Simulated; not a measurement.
All-electron atom: Db XXIII in [Xe] 4f14 5d10 5f(5/2: 4, 7/2: 0) 6s1 (not the ground configuration). Method: Dirac Kohn-Sham, PBE, spin-unpolarised, spherical densities, finite nucleus; Fermi nuclear charge, rms radius 5.96 fm (estimated from 0.836 A^(1/3) + 0.57 fm); computed with a radial shooting solver on a logarithmic mesh with Libxc functionals.

Spin-orbit splittings of the eigenvalues, e(l+1/2) - e(l-1/2), with zeta = 2 splitting/(2l+1) and mean radii in bohr:

| shell | occ. | splitting (eV) | zeta (eV) | <r> j=l-1/2 | <r> j=l+1/2 |
|---|---|---|---|---|---|
| 2p | 6 | ? | ? | 0.03592 | 0.04810 |
| 3p | 6 | 1804 | 1203 | 0.1111 | 0.1328 |
| 3d | 10 | 332.0 | 132.8 | 0.1136 | 0.1197 |
| 4p | 6 | 502.8 | 335.2 | 0.2527 | 0.2929 |
| 4d | 10 | 86.62 | 34.65 | 0.2851 | 0.2962 |
| 4f | 14 | 24.89 | 7.112 | 0.2763 | 0.2815 |
| 5p | 6 | 143.7 | 95.78 | 0.5181 | 0.5909 |
| 5d | 10 | 22.79 | 9.117 | 0.6213 | 0.6414 |
| 5f | 4 | 5.400 | 1.543 | 0.7047 | 0.7140 |

Estimate the 2p splitting.

Answer. 7571 eV (zeta = 5048 eV).

The run behind this took 0.18 s of wall time on one thread (processor not recorded).
